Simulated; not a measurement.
Ac33+, configuration [Kr] 4d10 4f10. Method: Dirac Kohn-Sham, PBE, spin-unpolarised, spherical densities, point nucleus; open shells are shared between the two j in proportion to 2j + 1; computed with a radial shooting solver on a logarithmic mesh with Libxc functionals.

Radial electron density D(r) = 4 pi r^2 rho(r):

```
   r/bohr * D(r) (the largest magnitude, 170, reaches the edge; | marks zero)
  0.00092 |     *
  0.00117 |       *
 0.001487 |          *
 0.001905 |             *
 0.002422 |                  *
 0.003079 |                       *
 0.003946 |                             *
 0.005016 |                                   *
 0.006377 |                                       *
 0.008106 |                                          *
  0.01039 |                                           *
  0.01321 |                                        *
  0.01679 |                                      *
  0.02151 |                                      *
  0.02735 |                                           *
  0.03477 |                                                  *
  0.04455 |                                                      *
  0.05664 |                                                  *
    0.072 |                                            *
  0.09226 |                                             *
   0.1173 |                                                   *
   0.1491 |                                              *
   0.1911 |                                *
   0.2429 |                             *
   0.3088 |                                 *
   0.3957 |                         *
    0.503 |          *
   0.6395 |  *
   0.8195 *
    1.042 *
```

D(r) has 4 maxima, at r = 0.00936, 0.0442, 0.123, 0.309 bohr, and minima at 0.0189, 0.0786, 0.228 bohr, inside which lie 2.05, 10.99, 30.43 electrons.

Cost: the calculation behind this took 0.16 s (wall time) on one thread (processor not recorded).
